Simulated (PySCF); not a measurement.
## Dipole response of Ra (radium, neutral)

[Rn] 6d1 7s1, high-spin 3D determinant (an excited configuration). Computed with PySCF 2.14 in aug-cc-pVDZ-X2C, with scalar relativity by spin-free X2C-1e. Coupled (time-dependent) response in atomic units; α is the mean over directions. A double-zeta set is small for polarisabilities.

```json
{"method": "PBE0", "mean α (bohr³)": "474.5", "α xx, yy, zz": "618.2, 618.2, 186.9", "C₆ (like pair)": "5010", "S(−4)": "1891000"}
```

S(−4) is the Cauchy moment in α(ω) = α(0) + S(−4) ω² + …

Spin-orbit coupling is absent.

α(iu) at PBE0:

| u (hartree) | α(iu) (bohr³) |
| --- | --- |
| 0 | 474.5 |
| 0.0500 | 157.2 |
| 0.100 | 88.23 |
| 0.200 | 39.04 |
| 0.300 | 24.14 |
| 0.500 | 13.65 |
| 0.750 | 8.402 |
| 1.00 | 5.656 |
| 1.50 | 2.984 |
| 2.00 | 1.808 |
| 3.00 | 0.8541 |
| 5.00 | 0.3192 |

A single London oscillator, α(iu) = α/(1 + u²/ω²), gives C₆ = (3/4) ω α². Matching the computed C₆ needs ω = 4 × 5010 / (3 × 474.5²) = 0.0297 hartree.

The components differ because the open shell of this determinant is not spherical; for a pure term their mean is the scalar polarisability.

Spin-orbit coupling, absent here, splits the open shell strongly.
